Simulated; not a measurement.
The numbers below are computed, except where a source is named.
The einsteinium ion Es+ inside a hard spherical wall (all orbitals vanish at R), configuration held at [Rn] 5f11 7s1 and not refilled when levels cross. Level of theory: scalar-relativistic Kohn-Sham, PBE, spin-unpolarised, spherical densities, point nucleus (a radial shooting solver on a logarithmic mesh with Libxc functionals). Eigenvalues in eV, with the zero of energy where the potential of the charges vanishes at infinity; a dash marks a level that is unbound or too diffuse for the functional's potential to be trusted. A positive occupied level is held by the wall or, in an anion where self-interaction has pushed it up, behind a barrier. The pressure on the wall is -dE/dV.

R (bohr),E (hartree),kinetic (hartree),e(6s),e(6p),e(5f),e(7s),"e(6d, empty)","e(7p, empty)",pressure (GPa)
free,-33830.7815,41332.352,-64.938,-31.285,-11.256,-9.460,-6.333,-5.130,0
10,-33830.7813,41332.355,-64.925,-31.273,-11.243,-9.447,-6.315,-5.018,0.00585
8,-33830.7789,41332.380,-64.827,-31.177,-11.147,-9.324,-6.188,-4.510,0.118
7,-33830.7726,41332.430,-64.657,-31.014,-10.979,-9.061,-5.957,-3.722,0.513
6,-33830.7520,41332.564,-64.281,-30.658,-10.604,-8.328,-5.404,-1.932,2.29
4,-33830.3991,41334.408,-61.185,-27.796,-7.337,0.495,-0.229,14.091,82.2
3.5,-33829.9462,41336.700,-58.510,-25.166,-4.349,9.120,4.378,27.459,265
3,-33828.7526,41342.490,-53.174,-19.410,1.798,27.413,13.855,53.346,998
2.5,-33825.1902,41358.453,-41.524,-5.364,15.127,69.585,35.485,108.05,4530
2,-33812.8340,41408.442,-11.041,34.385,46.240,177.49,92.429,238.23,26400
1.5,-33758.5138,41608.281,100.15,178.95,133.61,505.08,277.05,611.15,233000

Cost: 11 timed runs behind this took 0.17 to 0.21 s of wall time each (median 0.19 s), on one thread (processor not recorded).
